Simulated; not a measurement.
The same hydrolysis along the group Mg, Zn, Cd.

Computed with an electronic-structure code on PBE0-D4/def2-TZVP structures; ΔE is electronic, products minus reactants. CCSD(T)/CBS adds triple-zeta CCSD(T) − MP2 to the extrapolated MP2 energy (def2 sets, frozen cores). This one scheme is used for every species. Functionals use def2-TZVPP. def2 core potentials past Kr. For Cd, Mg outer-core shells are correlated without core-valence functions, which leaves a few kJ/mol of doubt a bond. Scalar relativity is left out up to krypton. One conformer a species, not always the lowest.

| reaction | CCSD(T)/CBS(def2) (kJ/mol) |
| --- | --- |
| `C[O][Mg][Cl]` + H₂O → `C[O][Mg][OH]` + HCl | ? |
| `C[O][Zn][Cl]` + H₂O → `C[O][Zn][OH]` + HCl | 99 |
| `C[O][Cd][Cl]` + H₂O → `C[O][Cd][OH]` + HCl | 119 |

Question: Fill in the missing values. (Estimate.)

Answer: The calculation gave: `C[O][Mg][Cl]` + H₂O → `C[O][Mg][OH]` + HCl: +84.7 kJ/mol.

Largest T1 diagnostic: 0.017, for `C[O][Zn][OH]`.

Wall-clock times of runs on species here: PBE0-D4/def2-TZVP vibrational analysis (8 runs), 0.8 s to 1.8 min each. They ran on 2 to 4 threads of various AMD EPYC, Arm Neoverse and Intel Xeon processors (where recorded). Some shared hosts; development build.
